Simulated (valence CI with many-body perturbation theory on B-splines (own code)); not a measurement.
# Questions on Lr LXXII

Calculated by relativistic CI+MBPT: four valence electrons over a frozen Dirac-Fock core [Ar] 3d10, a basis of 9 s, 9 p, 8 d, 6 f, 3 g, 1 h functions for each j, with the one-electron correlation potential Σ1 (screened to all orders), the two-electron term Σ2, the three-electron term Σ3, Breit, model QED; selected single and double excitations, second order for the rest, scaled by the run's own slope (own B-spline code, finite nucleus).

No measured spectrum was set against this ion. As an estimate, large intervals hold to a few tenths of a per cent, small ones and those within an open d or f shell to about a per cent.

Levels are named by their leading jj configuration (3d3/2^4 stands for four electrons in 3d with j = 3/2), which in mixed levels can hold well under half, so a name can repeat and another be missing.

Rates and lifetimes use the calculated energies. Strong lines usually hold to 10 to 20 %, long lifetimes can be off by a factor of two.

**Question.** What is the ground level?

**Answer.** (4s^2 4p1/2^2) J=0, composition 68 % 4s2 4p2 3P + 32 % 4s2 4p2 1S.

**Question.** Name the longest-lived excited levels whose lifetime is computed, and their main decay.

**Answer.** (4s^2 4p1/2 4p3/2) J=2 at 584.4 eV lives 5.37 ns, mostly by E2 to (4s^2 4p1/2^2) J=0; (4s^2 4p1/2 4p3/2) J=1 at 577.9 eV lives 909 ps, mostly by M1 to (4s^2 4p1/2^2) J=0.

**Question.** What is the ionisation energy?

**Answer.** 5925.8 eV; NIST lists 5920 ± 60 eV (theoretical).

**Question.** Where does the other parity begin?

**Answer.** At (4s 4p1/2^2 4p3/2) J=2, 760.3 eV.

**Question.** What are the static dipole polarisabilities of the lowest levels?

**Answer.** (4s^2 4p1/2^2) J=0 0.00362 bohr³, of which the core gives 0.000403.

Time and hardware: the run behind this took 48 s (wall time) on one thread of Arm Neoverse V1. The host was shared with other jobs.
